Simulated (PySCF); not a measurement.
Work out the structure from these simulated measurements.

Formula: C2H7BBrN.

| Property | Result |
| --- | --- |
| 13C NMR | chemical shifts (computed TMS as zero) by class: 41.9 (2 C) ppm [GIAO PBE0/pcSseg-1] |
| Dipole | 3.02 D [CAM-B3LYP/def2-SVPD] |
| Couplings | largest of the computed one-bond spin–spin couplings (means over like bonds): 11B–1H +182.4, 13C–1H +142.3 (×6), 15N–11B -36.4, 15N–13C -11.1 (×2) Hz [B3LYP/pcJ-1 (pcSseg-1 on Br), spin–dipole term left out for some pairs] |
| Triplet | lowest triplet excitation (Tamm–Dancoff): 5.23 eV [TDA CAM-B3LYP/def2-SVPD] |
| NMR, other nuclei | isotropic shieldings of nuclei other than C and H, by class: 64 (1 B), 131 (1 N), 2439 (1 Br) ppm [GIAO PBE0/pcSseg-1] |
| UV, strongest line | among the 10 lowest singlet transitions: S2 at 6.70 eV (185 nm, f = 0.276) [TDDFT CAM-B3LYP/def2-SVPD] |
| Valence photoelectron | vertical ionisation energy: 9.48 eV [ΔSCF CAM-B3LYP/def2-SVPD] |
| 1H NMR | chemical shifts (computed TMS as zero) by class: 5.32 (1 H), 2.95 (6 H) ppm [GIAO PBE0/pcSseg-1] |
| Rotational structure | rotational constants A, B, C: 8.913, 1.421, 1.245 GHz [PBE0-D3(BJ)/def2-SVP] |
| UV, first state | lowest singlet excitation: 6.57 eV (189 nm, f = 0.001) [TDDFT CAM-B3LYP/def2-SVPD] |

Electronic properties: PySCF, gas phase, density fitting. Levels stand in brackets. Isolated species at its PBE0-D3(BJ)/def2-SVP geometry, gas phase. Relativistic effects, spin–orbit coupling among them, are left out although an element past zinc is present. Each NMR value is the plain mean over a class of atoms that symmetry, rotation or inversion makes alike.

Question: What is the compound? Reason from the data.

Answer: Numbering: `[CH3:1][N:2]([CH3:3])[BH:4][Br:5]`. 2 carbons fall into 1 class: N-methyl carbon [C1/C3] (41.9 ppm, 2 C, up to 6.1 ppm apart in this geometry). Hydrogen classes from least to most shielded: 1 H on a three-coordinate boron, B4 (5.32 ppm), 6 H on 2 N-methyl carbons, C1/C3 (2.95 ppm, a mean of values up to 1.8 ppm apart in this geometry). The other shieldings belong to: 64 ppm, three-coordinate boron [B4]; 131 ppm, boron-bound nitrogen [N2]; 2439 ppm, bromine bonded to B [Br5]. The couplings run between: +182.4 Hz, three-coordinate boron [B4] and its hydrogen; +142.3 Hz, N-methyl carbon [C1] and its hydrogen (with 5 like pairs); -36.4 Hz, boron-bound nitrogen [N2] and three-coordinate boron [B4]; -11.1 Hz, boron-bound nitrogen [N2] and N-methyl carbon [C1] (with 1 like pair). The first electron is taken from the HOMO, whose largest Löwdin shares are 0.37 on the boron-bound nitrogen, 0.31 on the bromine bonded to B, 0.09 on the three-coordinate boron and 0.07 on an N-methyl carbon. The optimised geometry has point group Cs and is an asymmetric top. Structure: `CN(C)BBr`. Computed isomers that give other values at the same levels: `C=C[B@@H-]([NH3+])Br` (rotational constant A: 4.926 GHz; this holds for the one conformer computed); `CCB(N)Br` (rotational constant A: 7.128 GHz; this holds for the one conformer computed). The assignments are read from this structure; whether some other isomer fits the data as well wasn't checked.

The values belong to the conformer `[CH3:1][N:2]([CH3:3])[BH:4][Br:5]`: C1–N2–B4–Br5 180°.

Timing: 6 timed runs behind this (inputs of 12 atoms) needed 18 to 95 s of wall time each (median 60 s), on one thread of various Arm Neoverse and Intel Xeon processors. Among them: PBE0/pcSseg-1 NMR shielding, 21 s; PBE0-D3(BJ)/def2-SVP geometry optimisation (3 runs), 18 to 62 s each; TDDFT CAM-B3LYP/def2-SVPD, 95 s. Each time covers all that its run computed. The hosts were shared, so the times are rough.
